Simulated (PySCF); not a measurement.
OW, septet, at a GFN2-xTB geometry of the parent state (such geometries of metal compounds can be far from the true shape) (another spin typed on purpose, not shown lowest) (core potentials on W).

The PySCF input:
```python
from pyscf import gto, scf, dft

mol = gto.M(
    atom='''
W    -0.000000   -0.000000   -0.165864
O     0.000000    0.000000    1.534240
''',
    basis='def2-svp',
    ecp={'W': 'def2-svp'},
    charge=0,
    spin=6,
    verbose=4,
)

mf = dft.UKS(mol)
mf.xc = 'pbe0'
mf.kernel()
```

**Question.** What does this run give for the dipole moment, nuclear repulsion energy, <S^2>, total energy, number of basis functions?

**Answer.** 
| Quantity | Result |
|---|---|
| dipole moment | 1.02 D |
| nuclear repulsion energy | 34.8613 Eh |
| <S^2> | 12.004 |
| total energy | -141.9043 Eh |
| number of basis functions | 46 |

These values belong to the state on which the SCF converged, which isn't shown to be the lowest.
